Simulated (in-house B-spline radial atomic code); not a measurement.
## Solving the quasi-particle equation for 6p of Rn

Configuration [Xe] 4f14 5d10 6s2 6p6, start Hartree-Fock; correlation leaves out the 13 deepest shells, empty levels kept to 600 hartree. Computed with a B-spline radial code for spherical atoms: all electrons, scalar-relativistic (spin-free one-electron X2C), finite nucleus, each spin shell either full or empty, empty states to l = 9 with an (l + 1/2)⁻⁴ tail; G0W0 by contour deformation at full frequency.

Spin-orbit coupling, left out, splits p levels strongly here.

Spin-orbit coupling splits this shell strongly; the level is its average.

At the mean-field level ε = -11.639 eV the matrix elements are Σx = -18.175 eV, v_xc = -18.175 eV and Σc(ε) = -0.376 eV, and the slope of the correlation self-energy is dΣc/dω = -0.0559. The quasi-particle energy solves E = ε + Σx − v_xc + Σc(E).

Question: What does the linearised equation give?

Answer: Z = 1/(1 − dΣc/dω) = 1/1.0559 = 0.9471. The first-order shift is Σx − v_xc + Σc(ε) = -18.175 − (-18.175) + (-0.376) = -0.376 eV, so E ≈ ε + Z × shift = -11.639 + 0.9471 × (-0.376) = -11.995 eV.

Question: How does that compare with the full solution and with static screening?

Answer: Solving the equation at full frequency dependence gives E = -11.995 eV, where Σc = -0.356 eV and the weight is 0.946; the linearised value is off by 0 meV. Leaving Z out would give -12.015 eV. Static COHSEX puts -1.748 eV in place of Σc and gives -13.387 eV, 1.39 eV deeper. The tabulated removal energy is 10.748 eV (NIST, measured); the run leaves out spin-orbit coupling, Breit and QED terms.

The calculation behind this took 0.7 s of wall time on one thread of Intel Xeon 6975P-C (Granite Rapids). The host was shared, so the time is rough.
